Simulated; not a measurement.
Results of a calculation; reference values are marked as such.
Species: Pa6+. Configuration: [Hg] 6p5 (the NIST ground configuration). Code: a radial shooting solver on a logarithmic mesh with Libxc functionals. Model: scalar-relativistic Kohn-Sham, PBE, spin-unpolarised, spherical densities, point nucleus.

Unscreened Slater integrals over Kohn-Sham orbitals (hartree).

integral,value
"F0(6p,6p)",0.53542
"F2(6p,6p)",0.29617
"F0(6p,6s)",0.57327
"G1(6p,6s)",0.36651
"F0(6p,5d)",0.64289
"F2(6p,5d)",0.22938
"G1(6p,5d)",0.070302
"G3(6p,5d)",0.067928
"F0(6p,5p)",0.65830
"F2(6p,5p)",0.19996
"G0(6p,5p)",0.035703
"G2(6p,5p)",0.049530
"F0(6s,6s)",0.62586
"F0(6s,5d)",0.72985
"G2(6s,5d)",0.13105
"F0(6s,5p)",0.75162
"G1(6s,5p)",0.069156
"F0(5d,5d)",1.0039
"F2(5d,5d)",0.53379
"F4(5d,5d)",0.36395
"F0(5d,5p)",1.0768
"F2(5d,5p)",0.56404
"G1(5d,5p)",0.70293
"G3(5d,5p)",0.44376
"F0(5p,5p)",1.1733
"F2(5p,5p)",0.63419

Derived for the open shells (J is the average intra-shell exchange parameter used in DFT+U). 6p: J = F2/5 = 0.05923 hartree.

The run behind this took 0.18 s of wall time on one thread (processor not recorded).
